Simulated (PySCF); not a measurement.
# Calculated NMR data

Theoretical values (PySCF 2.14): spin–spin couplings from B3LYP/pcJ-1 (spin–dipole term left out of most H,H and C,H couplings), NMR shieldings at PBE0/pcSseg-1/GIAO, structure optimised with GFN2-xTB. One averaged value for each set of equivalent atoms, one conformer, in vacuum, no relativistic terms.

Shifts are taken against calculated references (same method and geometry level): TMS for 1H, 13C. Multiplet labels drop J under 1 Hz and among equivalent protons, and merge close values. Unscaled 3J(H,H) run several per cent high. Splittings of carbon signals by F and P are missing where no couplings were computed. Where no couplings were computed, multiplicities follow the n + 1 count of equivalent neighbours, and m marks all less simple cases (inequivalent or close neighbours, rings, F or P nearby). One-bond C–F couplings are unscaled and too large by tens of Hz. Shifts are as computed. Against solution values, carbons near 30 ppm lie about +3 ppm off and those near 130 ppm about +5 ppm. Of 1211 compounds with measured shifts, 218 miss one by over three times the rms of a fit or turn the order of signals round; such compounds aren't used in these exercises. OH and NH positions are gas-phase values without hydrogen bonding to other molecules.

**1.** `[H]/N=C\C#CC(F)=C(F)F`, C₅H₂F₃N. 1H NMR (600 MHz, computed): δ 12.16 (br s, 1H), 8.13 (s, 1H). 13C{1H} NMR (computed): δ 175.6 (C), 153.3 (CH), 123.9 (C), 110.6 (C), 83.8 (C).

**2.** `F[C@H]1C=CC1`, C₄H₅F. 1H NMR (600 MHz, computed): δ 6.63 (ddq, J = 5.4, 3.4, 1.5 Hz, 1H), 6.43 (ddd, J = 3.4, 2.0, 1.1 Hz, 1H), 5.54 (m, 1H), 2.91 (m, 1H), 2.83 (m, 1H). 13C{1H} NMR (computed): δ 149.6 (d, J = 14.9 Hz), 147.4 (d, J = 16.7 Hz), 90.5 (d, J = 269.2 Hz), 42.5 (d, J = 20.4 Hz).

Wall time of the runs: PBE0/pcSseg-1 NMR shielding (2 runs, 10 to 11 atoms), 16 to 17 s each; B3LYP/pcJ-1 indirect spin-spin coupling (10 atoms), 26 s. They ran on one thread of Arm Neoverse N1 or Arm Neoverse V1. The times give a sense of scale, and aren't a controlled comparison. The hosts were shared, so the times are rough.
